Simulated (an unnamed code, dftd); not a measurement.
Species: AlHClF, charge 0, singlet. AlHClF (SMILES [AlH]([F])[Cl]).
B3LYP-D3(BJ)/def2-TZVP minimum from the unnamed code:
```
Al
F 1 1.6458
H 1 1.5554 2 119.79
Cl 1 2.0873 3 122.41 2 180.00
```

Wanted: enthalpy of formation at 298 K (by atomisation, with harmonic B3LYP-D3(BJ) thermal terms and the atoms' measured values of the G2/97 table; no spin-orbit terms), in kcal/mol. Radicals and triplets start from unrestricted determinants; spin-orbit coupling is neglected. Correlated methods leave the cores frozen. Rows without X2C or -DK are non-relativistic. CBS(X,Y): correlation extrapolated as X^-3, Hartree-Fock from the larger set (Q,5: extrapolated as (X+1)exp(-9√X)). A bracket is a step between two methods taken in the basis named. The functionals are non-relativistic, so their misses hold any scalar relativity. '+ core + X2C': CCSD(T) terms for core correlation (cc-pwCVTZ, 1s frozen past Ne) and scalar relativity (cc-pVTZ-DK). For partners of very few electrons the exact lower level stands in for a higher one.

```tsv
level	program	enthalpy of formation at 298 K (kcal/mol)	difference against the last row
r2SCAN-D4/def2-TZVPD	unnamed code + dftd4	-137.2	1.0
r2SCAN/def2-TZVPD	unnamed code	-136.9	1.3
B3LYP/def2-TZVPD	unnamed code	-127.9	10.3
MP2/cc-pV(D+d)Z	unnamed code	-118.1	20.1
CCSDT(Q)/cc-pV(D+d)Z	unnamed code	-106.2	32.0
CCSDT(Q)/cc-pV(T+d)Z	unnamed code	-127.1	11.1
CCSD(T)/CBS(cc-pV(Q+d)Z,cc-pV(5+d)Z) + [CCSDT(Q) - CCSD(T)]/cc-pV(D+d)Z + core + X2C	unnamed code	-138.7	-0.5
CCSD(T)/CBS(cc-pV(Q+d)Z,cc-pV(5+d)Z) + [CCSDT(Q) - CCSD(T)]/cc-pV(T+d)Z + core + X2C	unnamed code	-138.2	0.0
```
